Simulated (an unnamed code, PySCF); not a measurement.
Ga(NMe2)2 (C4H12GaN2), SMILES C[N](C)[Ga+][N](C)C, charge +1.

Geometry optimised at PBE-D3(BJ)/def2-SVP. The spin state was assumed, not searched. The isomer is the one that the SMILES or the coordinates give; other isomers of the formula were not compared. Other conformers were not sampled.

Vertical ionisation energy (IE) and electron affinity (EA) in eV. Rows of orbital energies are one-electron estimates. Where ΔSCF, EOM or ADC give a negative EA the extra electron is unbound and the value depends on the basis.

| level | IE | EA |
|---|---|---|
| −ε(HOMO), −ε(LUMO), B3LYP/def2-SVP (PySCF) | ? | ? |
| ΔSCF, CAM-B3LYP/def2-SVPD (unnamed code), final states of multiplicity 2 and 2 | 13.41 | 4.68 |

**Question.** What belongs in the gaps? (The exact figures need the calculation; the answer reports its results.)

**Answer.** 
- −ε(HOMO), −ε(LUMO), B3LYP/def2-SVP (PySCF), IE: 11.26
- −ε(HOMO), −ε(LUMO), B3LYP/def2-SVP (PySCF), EA: 6.60

**Question.** What vertical singlet–triplet gap does ΔSCF give with CAM-B3LYP/def2-SVPD (unnamed code)? (The exact figures need the calculation; the answer reports its results.)

**Answer.** 3.34 eV (triplet above singlet where positive).
